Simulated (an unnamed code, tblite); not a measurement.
Spin states of Co(NO)(CO)2(CNMe) (C4H3CoN2O3), each relaxed with r2SCAN-D4/def2-SVP in the unnamed code. Electronic energies in the gas phase.

The xTB rows come from tblite.

Singlet geometry:

Cartesian coordinates in Å:
```
Co 1.514 0.029 0.024
N 2.294 -1.410 0.144
O 2.875 -2.410 0.230
C 1.852 0.975 -1.447
O 2.093 1.572 -2.401
C 1.819 1.184 1.346
O 2.043 1.915 2.206
C -0.316 -0.099 0.008
N -1.488 -0.211 -0.004
C -2.887 -0.358 -0.023
H -3.202 -0.900 -0.928
H -3.373 0.630 -0.018
H -3.225 -0.920 0.861
```

Triplet geometry:

```csv
atom,x (Å),y (Å),z (Å)
Co1,-0.976,-0.255,-1.234
N2,-1.581,1.399,-1.611
O3,-2.303,1.918,-2.386
C4,0.191,-1.054,-2.347
O5,0.932,-1.568,-3.063
C6,-2.062,-1.466,-0.466
O7,-2.755,-2.245,0.022
C8,0.160,0.116,0.217
N9,0.868,0.350,1.126
C10,1.711,0.642,2.215
H11,2.547,1.281,1.889
H12,2.120,-0.288,2.638
H13,1.147,1.170,3.000
```

Run but left out: HF/STO-3G (singlet: restricted singlet, unstable in another Hartree–Fock run and untested here); PBE0-D4/def2-TZVP (singlet: restricted singlet, unstable towards broken spin symmetry); r2SCAN0-D4/def2-TZVP (triplet: ⟨S²⟩ 2.31, where a pure state has 2.00).

Only these spin states were relaxed.

```tsv
level	triplet − singlet (kJ/mol)	lowest of these
GFN1-xTB	208.0	singlet
GFN2-xTB	180.3	singlet
r2SCAN-D4/def2-TZVP	125.8	singlet
```

**Question.** Estimate the rows for PBE-D4/def2-TZVP, B97M-V/def2-TZVP.

**Answer.** 
| level | triplet − singlet (kJ/mol) | lowest of these |
| --- | --- | --- |
| PBE-D4/def2-TZVP | 150.9 | singlet |
| B97M-V/def2-TZVP | 112.4 | singlet |

The xTB methods have no term that favours high spin, so they put low spin too low.

**Question.** How do the metal–ligand distances follow the spin state?

**Answer.** 
| state | donor atoms | mean metal–ligand distance (Å) | range (Å) | Mulliken spin on the metal (PBE0) |
| --- | --- | --- | --- | --- |
| singlet | 4 | 1.760 | 1.64–1.83 | 0 |
| triplet | 4 | 1.820 | 1.80–1.88 | 1.28 |

⟨S²⟩ at PBE0-D4/def2-TZVP: singlet 0.00 (pure 0.00), triplet 2.12 (pure 2.00).

Wall times with 13 atoms in the input: PBE-D4/def2-TZVP single point in the unnamed code (2 runs), 6.5 to 10 s each on 4 threads; r2SCAN-D4/def2-TZVP single point in the unnamed code (2 runs), 9 to 23 s each on 4 threads; B97M-V/def2-TZVP single point in the unnamed code (2 runs), 21 to 40 s each on 4 threads; r2SCAN-D4/def2-SVP relaxation in the unnamed code (2 runs), 26 s to 2.2 min each on 4 threads. They ran on Arm Neoverse V1. The times give a sense of scale, and aren't a controlled comparison. The hosts were shared with other jobs. The unnamed code was a development build.
